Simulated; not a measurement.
Species: Ga2+. Configuration: [Ne] 3s2 3p5.75 3d10 4s1 4p0.25 (fractional occupations, a model configuration).

All-electron calculation, scalar-relativistic Kohn-Sham, LDA (Slater exchange, Perdew-Wang correlation), spin-polarised, spherical densities, point nucleus; open shells are filled with parallel spins first. Program: a radial shooting solver on a logarithmic mesh with Libxc functionals.

Energy parts (Ry):
| part | energy |
|---|---|
| total | -3878.39324 |
| kinetic | 3942.90894 |
| electron-nucleus | -9304.36850 |
| Hartree | 1627.00493 |
| exchange-correlation | -143.93861 |

Orbitals (lengths in bohr, moments of r in powers of bohr; <r^-3> diverges for s and p1/2):
[
 {"orbital": "1s up", "occ.": "1", "eigenvalue (Ry)": "-752.3036", "<r^4>": "0.00002612", "<r^-3>": "-", "<r>": "0.04867"},
 {"orbital": "1s down", "occ.": "1", "eigenvalue (Ry)": "-752.2840", "<r^4>": "0.00002612", "<r^-3>": "-", "<r>": "0.04867"},
 {"orbital": "2s up", "occ.": "1", "eigenvalue (Ry)": "-94.35564", "<r^4>": "0.005470", "<r^-3>": "-", "<r>": "0.2182"},
 {"orbital": "2s down", "occ.": "1", "eigenvalue (Ry)": "-94.34196", "<r^4>": "0.005469", "<r^-3>": "-", "<r>": "0.2182"},
 {"orbital": "2p up", "occ.": "3", "eigenvalue (Ry)": "-82.47140", "<r^4>": "0.004019", "<r^-3>": "889.9", "<r>": "0.1909"},
 {"orbital": "2p down", "occ.": "3", "eigenvalue (Ry)": "-82.45388", "<r^4>": "0.004018", "<r^-3>": "889.8", "<r>": "0.1909"},
 {"orbital": "3s up", "occ.": "1", "eigenvalue (Ry)": "-12.56352", "<r^4>": "0.3915", "<r^-3>": "-", "<r>": "0.6521"},
 {"orbital": "3s down", "occ.": "1", "eigenvalue (Ry)": "-12.52831", "<r^4>": "0.3905", "<r^-3>": "-", "<r>": "0.6520"},
 {"orbital": "3p up", "occ.": "3", "eigenvalue (Ry)": "-8.97515", "<r^4>": "0.5158", "<r^-3>": "118.7", "<r>": "0.6780"},
 {"orbital": "3p down", "occ.": "2.75", "eigenvalue (Ry)": "-8.93887", "<r^4>": "0.5125", "<r^-3>": "118.8", "<r>": "0.6776"},
 {"orbital": "3d up", "occ.": "5", "eigenvalue (Ry)": "-3.12451", "<r^4>": "1.606", "<r^-3>": "12.01", "<r>": "0.7895"},
 {"orbital": "3d down", "occ.": "5", "eigenvalue (Ry)": "-3.08225", "<r^4>": "1.530", "<r^-3>": "12.10", "<r>": "0.7834"},
 {"orbital": "4s up", "occ.": "1", "eigenvalue (Ry)": "-2.05785", "<r^4>": "34.05", "<r^-3>": "-", "<r>": "2.032"},
 {"orbital": "4s down", "occ.": "0", "eigenvalue (Ry)": "-1.93930", "<r^4>": "35.47", "<r^-3>": "-", "<r>": "2.040"},
 {"orbital": "4p up", "occ.": "0.25", "eigenvalue (Ry)": "-1.42000", "<r^4>": "70.67", "<r^-3>": "8.722", "<r>": "2.420"},
 {"orbital": "4p down", "occ.": "0", "eigenvalue (Ry)": "-1.30811", "<r^4>": "79.69", "<r^-3>": "8.433", "<r>": "2.473"},
 {"orbital": "4d up", "occ.": "0", "eigenvalue (Ry)": "-0.65678", "<r^4>": "431.1", "<r^-3>": "0.5972", "<r>": "3.768"},
 {"orbital": "4d down", "occ.": "0", "eigenvalue (Ry)": "-0.59822", "<r^4>": "579.5", "<r^-3>": "0.4605", "<r>": "4.056"},
 {"orbital": "5s up", "occ.": "0", "eigenvalue (Ry)": "-0.69370", "<r^4>": "899.3", "<r^-3>": "-", "<r>": "4.714"},
 {"orbital": "5s down", "occ.": "0", "eigenvalue (Ry)": "-0.66606", "<r^4>": "1013", "<r^-3>": "-", "<r>": "4.862"}
]

The highest occupied level is 4p up at -19.320 eV. The configuration is held as typed, so some empty levels lie below it. Summed over all electrons, <r^2> = 18.81 bohr^2, which gives a Langevin (diamagnetic) susceptibility term of -14.9 x 10^-6 cm^3/mol.

The calculation behind this needed 0.18 s (wall time) on one thread (processor not recorded).
